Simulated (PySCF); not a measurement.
This PySCF input asks for the NMR shieldings of `[Se-]CC#N`, [C₂H₂NSe]-; the geometry comes from GFN2-xTB.

```python
import basis_set_exchange as bse
import numpy as np
from pyscf import gto, dft
from pyscf.prop import nmr

atoms = """
N     2.123670    0.375896   -0.074805
C     1.008794    0.105411   -0.032732
C    -0.370333   -0.236563    0.018880
Se   -1.522497    1.373047   -0.050402
H    -0.598439   -0.753949    0.954043
H    -0.638072   -0.861851   -0.836559
"""
names = dict.fromkeys(["N", "C", "Se", "H"], "pcSseg-1")
basis = {el: gto.basis.parse(bse.get_basis(n, elements=[el], fmt="nwchem")) for el, n in names.items()}
mol = gto.M(atom=atoms, basis=basis, charge=-1, verbose=0)
mf = dft.RKS(mol, xc="PBE0")
mf.grids.level = 2
mf.grids.alignment = dft.numint.BLKSIZE   # the property module wants whole blocks of grid points
mf.conv_tol = 1e-9
mf.kernel()

calc = nmr.RKS(mf)   # GIAO
C = mf.mo_coeff
Co = C[:, mf.mo_occ > 0]
resp = mf.gen_response(singlet=True, hermi=2)
def vind(x):   # induced exchange potential for any number of trial vectors
    d = np.einsum("pi,xij,qj->xpq", C, 2 * x.reshape(-1, C.shape[1], Co.shape[1]), Co, optimize=True)
    return np.einsum("xpq,pi,qj->xij", resp(d - d.transpose(0, 2, 1)), C, Co, optimize=True).ravel()
mo1, _ = nmr.rhf.solve_mo1(calc, with_cphf=vind)
sigma = calc.kernel(mo1)
for i, s in enumerate(sigma):   # ppm
    print("%2d %-2s %9.2f" % (i, mol.atom_pure_symbol(i), np.trace(s) / 3))
```

**Question.** What are the results?

**Answer.** 
```
 0 N      -4.93
 1 C      55.00
 2 C     184.69
 3 Se   1678.67
 4 H      28.56
 5 H      28.57
```

These numbers come from an equivalent density-fitted implementation of the same equations, which agrees with the script to about 0.01 ppm for H and up to a few tenths of a ppm for heavy atoms, so last digits may differ.

Relativistic effects, spin–orbit coupling among them, are left out; they matter for Se and for the light atoms bonded to it.

Size and cost of the density-fitted run: 102 basis functions, 8.2 s wall time on 1 thread of an Arm Neoverse V1, shared host; peak memory 0.43 GiB.
